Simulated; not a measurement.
Values are calculated unless marked as measured or tabulated.
Species: Dy9+. Configuration: [Kr] 4d10 4f8 5s2 5p1.

Level of theory: non-relativistic Kohn-Sham, LDA (Slater exchange, Perdew-Wang correlation), spin-unpolarised, spherical densities, point nucleus; relativity is left out, which matters for an element this heavy (a radial shooting solver on a logarithmic mesh with Libxc functionals).

Energy parts (eV):
| part | energy |
|---|---|
| total | -316052.25 |
| kinetic | 315929.98 |
| electron-nucleus | -742706.59 |
| Hartree | 117258.29 |
| exchange-correlation | -6533.94 |

Orbitals (lengths in bohr, moments of r in powers of bohr; <r^-3> diverges for s and p1/2):
| orbital | occ. | eigenvalue (eV) | <r^4> | <r^-3> |
|---|---|---|---|---|
| 1s | 2 | -50309.08 | 1.259e-06 | - |
| 2s | 2 | -8187.922 | 0.0002109 | - |
| 2p | 6 | -7812.959 | 0.0001339 | 9864 |
| 3s | 2 | -1927.736 | 0.007746 | - |
| 3p | 6 | -1758.864 | 0.007042 | 2031 |
| 3d | 10 | -1443.101 | 0.005011 | 350.1 |
| 4s | 2 | -489.4373 | 0.1859 | - |
| 4p | 6 | -422.3365 | 0.2096 | 456.0 |
| 4d | 10 | -301.7303 | 0.2807 | 67.07 |
| 5s | 2 | -168.6983 | 3.992 | - |
| 4f | 8 | -150.6620 | 0.6917 | 11.63 |
| 5p | 1 | -146.8657 | 5.199 | 92.06 |
| 5d | 0 | -110.6782 | 9.432 | 11.81 |
| 6s | 0 | -84.7170 | 43.17 | - |

The highest occupied level is 5p at -146.87 eV. The density falls to 0.001 e/bohr^3 at r = 2.50 bohr. For comparison, the ionisation energy in NIST's Atomic Spectra Database is 170 eV (theoretical). In exact Kohn-Sham theory the highest level is minus the ionisation energy, but local and semilocal functionals leave it too shallow, through self-interaction and a potential that decays too fast; potentials with the right tail come closer.

Beside tabulated values, note that spin-unpolarised runs miss the spin-polarisation part of the exchange energy of open shells.

The calculation behind this took 0.11 s on one thread (processor not recorded).
